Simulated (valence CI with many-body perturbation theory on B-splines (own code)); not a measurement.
**Bh⁷⁵⁺: electric-dipole lines**

Method: configuration interaction combined with many-body perturbation theory (CI+MBPT): four valence electrons over a frozen Dirac-Fock core [Ar] 3d10, radial functions for each j: 11 s, 11 p, 10 d, 8 f, 5 g, 2 h, with the one-electron correlation potential Σ1 (screened to all orders), the two-electron term Σ2, the three-electron term Σ3, Breit, model QED; selected single and double excitations, second order for the rest, scaled by the run's own slope (own B-spline code, finite nucleus).

No measured spectrum was set against this ion. As an estimate, large intervals hold to a few tenths of a per cent, small ones and those within an open d or f shell to about a per cent. Among the levels kept, up to 570 cm⁻¹ of a level comes from second order outside the variational space, and about a tenth of that is noise between levels of different J, which matters for small intervals.

Lines 201 to 250 of 571 in falling wavelength, among levels below 185.71 Ry, chosen from the strongest by gf and those to the six lowest levels. Wavelengths and rates use the calculated energies. Electric multipoles are in the length gauge, E1 and E2 with the static RPA response of the core. Weak lines are less certain than strong ones. Lines between different terms over intervals too small for the method are left out, as are lines whose strength nearly cancels. Where a level lies close to another of its J and parity, the split of strength between their lines is uncertain. The highest levels of a list are the least certain.

Levels are named by their leading jj configuration (3d3/2^4 stands for four electrons in 3d with j = 3/2), which in mixed levels can hold well under half, so a name can repeat and another be missing. Letters in brackets count levels of one name in rising energy.

| λ vac (Å) | Upper | Lower | A (s⁻¹) | log gf | Branch % |
| --- | --- | --- | --- | --- | --- |
| 29.33 | (4s 4p1/2 4p3/2 4d5/2) J=0 | (4s 4p1/2 4p3/2^2) J=1 [b] | 1.66e+12 | -0.67 | 40.2 |
| 29.31 | (4s 4p1/2 4d5/2^2) J=1 [b] | (4s 4p1/2 4p3/2 4d5/2) J=0 | 3.65e+11 | -0.85 | 9.3 |
| 29.29 | (4s 4p1/2 4p3/2 4d5/2) J=4 [b] | (4s 4p1/2 4p3/2^2) J=3 | 6.67e+11 | -0.11 | 18.8 |
| 29.28 | (4s 4p1/2 4d5/2^2) J=2 [b] | (4s 4p1/2 4p3/2 4d5/2) J=1 [b] | 5.66e+11 | -0.44 | 13.5 |
| 29.28 | (4s 4p1/2 4d3/2 4d5/2) J=1 [b] | (4s 4p1/2 4p3/2 4d3/2) J=2 [b] | 4.64e+11 | -0.75 | 15.3 |
| 29.28 | (4s 4p1/2 4d5/2^2) J=1 [b] | (4s 4p1/2 4p3/2 4d5/2) J=1 [c] | 7.97e+11 | -0.51 | 20.2 |
| 29.27 | (4s^2 4d3/2 4d5/2) J=2 | (4s^2 4p3/2 4d3/2) J=2 | 9.88e+11 | -0.20 | 5.3 |
| 29.26 | (4s^2 4p1/2 4d5/2) J=3 | (4s^2 4p1/2 4p3/2) J=2 | 1.60e+12 | 0.16 | 100.0 |
| 29.21 | (4s 4p1/2 4p3/2 4d5/2) J=2 [c] | (4s 4p1/2 4p3/2^2) J=1 [b] | 3.04e+11 | -0.71 | 2.1 |
| 29.21 | (4s^2 4d3/2 4f5/2) J=2 | (4s^2 4d3/2^2) J=2 | 6.86e+11 | -0.36 | 2.4 |
| 29.20 | (4s 4p1/2 4d5/2^2) J=4 [b] | (4s 4p1/2 4p3/2 4d5/2) J=4 [c] | 7.11e+11 | -0.09 | 12.7 |
| 29.19 | (4s 4p1/2 4d3/2 4d5/2) J=2 [a] | (4s 4p1/2 4p3/2 4d3/2) J=2 [a] | 8.21e+11 | -0.28 | 33.6 |
| 29.16 | (4s 4p1/2 4p3/2 4d5/2) J=2 [b] | (4s 4p1/2 4p3/2^2) J=3 | 2.33e+11 | -0.83 | 4.3 |
| 29.14 | (4s 4p1/2 4d5/2^2) J=3 [a] | (4s 4p1/2 4p3/2 4d5/2) J=2 [b] | 4.23e+11 | -0.42 | 11.3 |
| 29.12 | (4s 4p1/2^2 4d5/2) J=3 | (4s 4p1/2^2 4p3/2) J=2 | 1.52e+12 | 0.13 | 94.0 |
| 29.11 | (4s 4p1/2 4p3/2 4f5/2) J=2 [e] | (4s 4p1/2 4p3/2 4d3/2) J=1 [d] | 8.15e+11 | -0.29 | 5.5 |
| 29.11 | (4s 4p1/2 4d3/2 4d5/2) J=2 [a] | (4s 4p1/2 4p3/2 4d3/2) J=1 [a] | 4.87e+11 | -0.51 | 19.9 |
| 29.09 | (4s 4p1/2 4p3/2 4d5/2) J=1 [c] | (4s 4p1/2 4p3/2^2) J=1 [a] | 1.54e+12 | -0.23 | 19.2 |
| 29.06 | (4s^2 4p3/2 4d5/2) J=2 | (4s^2 4p1/2 4f5/2) J=2 | 4.17e+11 | -0.58 | 33.4 |
| 29.05 | (4s 4p1/2 4d5/2^2) J=2 [a] | (4s 4p1/2 4p3/2 4d5/2) J=3 [a] | 3.95e+11 | -0.60 | 10.6 |
| 29.05 | (4s 4p1/2 4p3/2 4f5/2) J=1 [b] | (4s 4p1/2 4p3/2 4d3/2) J=1 [c] | 6.23e+11 | -0.63 | 17.4 |
| 29.05 | (4s 4p1/2 4p3/2 4d5/2) J=2 [c] | (4s 4p1/2 4p3/2^2) J=2 [b] | 3.31e+11 | -0.68 | 2.3 |
| 29.05 | (4s 4p1/2 4d3/2 4d5/2) J=2 [c] | (4s 4p1/2 4p3/2 4d3/2) J=1 [c] | 7.36e+11 | -0.33 | 3.8 |
| 29.02 | (4s^2 4d5/2^2) J=0 | (4s^2 4p3/2 4d5/2) J=1 | 3.85e+12 | -0.31 | 98.4 |
| 29.01 | (4s 4p1/2 4d5/2^2) J=3 [a] | (4s 4p1/2 4p3/2 4d5/2) J=4 [b] | 1.83e+11 | -0.79 | 4.9 |
| 29.00 | (4s 4p1/2 4d3/2 4d5/2) J=3 [c] | (4s 4p1/2 4p3/2 4d3/2) J=2 [c] | 2.72e+11 | -0.62 | 1.0 |
| 28.98 | (4s^2 4d3/2 4d5/2) J=1 | (4s^2 4p3/2 4d3/2) J=1 | 1.10e+12 | -0.38 | 4.0 |
| 28.98 | (4s^2 4p3/2 4d5/2) J=1 | (4s^2 4p3/2^2) J=0 | 1.89e+12 | -0.15 | 84.2 |
| 28.97 | (4s 4p1/2 4p3/2 4f5/2) J=1 [b] | (4s 4p1/2 4p3/2 4d3/2) J=2 [c] | 4.25e+11 | -0.80 | 11.9 |
| 28.97 | (4s^2 4d3/2 4d5/2) J=1 | (4s^2 4p3/2 4d3/2) J=0 | 6.35e+11 | -0.62 | 2.3 |
| 28.96 | (4s^2 4p1/2 4d5/2) J=2 | (4s^2 4p1/2 4p3/2) J=1 | 1.72e+12 | 0.03 | 88.2 |
| 28.94 | (4s 4p1/2 4p3/2 4d5/2) J=2 [c] | (4s 4p1/2 4p3/2^2) J=1 [a] | 1.07e+12 | -0.17 | 7.5 |
| 28.93 | (4s 4p1/2 4p3/2 4d5/2) J=3 [d] | (4s 4p1/2 4p3/2^2) J=2 [b] | 2.58e+12 | 0.35 | 17.2 |
| 28.89 | (4s 4p1/2 4p3/2 4d5/2) J=2 [d] | (4s 4p1/2 4p3/2^2) J=1 [b] | 2.00e+12 | 0.10 | 10.8 |
| 28.89 | (4s 4p1/2 4d3/2 4d5/2) J=1 [a] | (4s 4p1/2 4p3/2 4d3/2) J=0 [a] | 7.46e+11 | -0.55 | 32.0 |
| 28.88 | (4s 4p1/2 4d5/2^2) J=3 [b] | (4s 4p1/2 4p3/2 4d5/2) J=3 [c] | 4.60e+11 | -0.39 | 4.7 |
| 28.88 | (4s^2 4p3/2^2) J=2 | (4s^2 4p1/2 4d3/2) J=1 | 3.32e+11 | -0.68 | 70.6 |
| 28.87 | (4s 4p1/2 4p3/2 4f5/2) J=3 [c] | (4s 4p1/2 4p3/2 4d3/2) J=2 [c] | 1.21e+12 | 0.02 | 7.5 |
| 28.87 | (4s^2 4d3/2 4f5/2) J=1 | (4s^2 4d3/2^2) J=0 | 1.08e+12 | -0.39 | 3.8 |
| 28.86 | (4s 4p1/2 4d3/2 4d5/2) J=1 [a] | (4s 4p1/2 4p3/2 4d3/2) J=1 [a] | 9.25e+11 | -0.46 | 39.7 |
| 28.85 | (4p1/2^2 4p3/2 4d5/2) J=3 | (4p1/2^2 4p3/2^2) J=2 | 2.59e+12 | 0.36 | 25.9 |
| 28.85 | (4s 4p1/2 4p3/2 4d5/2) J=3 [b] | (4s 4p1/2^2 4f5/2) J=3 | 3.92e+11 | -0.47 | 8.6 |
| 28.81 | (4s 4p1/2 4p3/2 4d5/2) J=1 [b] | (4s 4p1/2 4p3/2^2) J=0 | 1.05e+12 | -0.41 | 12.6 |
| 28.79 | (4s 4p1/2 4d3/2 4d5/2) J=2 [c] | (4s 4p1/2 4p3/2 4d3/2) J=1 [b] | 7.93e+11 | -0.31 | 4.1 |
| 28.74 | (4s 4p1/2 4p3/2 4d5/2) J=2 [d] | (4s 4p1/2 4p3/2^2) J=2 [b] | 3.12e+11 | -0.71 | 1.7 |
| 28.73 | (4s 4p1/2 4d3/2 4d5/2) J=3 [c] | (4s 4p1/2 4p3/2 4d3/2) J=3 [b] | 1.52e+11 | -0.88 | 0.6 |
| 28.72 | (4s 4p1/2 4p3/2 4d5/2) J=3 [a] | (4s 4p1/2 4p3/2^2) J=2 [a] | 1.87e+12 | 0.21 | 70.9 |
| 28.72 | (4s 4p1/2 4d5/2^2) J=3 [a] | (4s 4p1/2 4p3/2 4d5/2) J=3 [b] | 1.28e+12 | 0.04 | 34.3 |
| 28.71 | (4s^2 4p3/2 4f5/2) J=2 | (4s^2 4p3/2 4d3/2) J=1 | 1.77e+12 | 0.04 | 14.4 |
| 28.70 | (4s^2 4p3/2 4f5/2) J=3 | (4s^2 4p3/2 4d3/2) J=2 | 2.29e+12 | 0.30 | 15.5 |

The run behind this took 2.6 min on one thread of Arm Neoverse V1. The host was shared with other jobs.
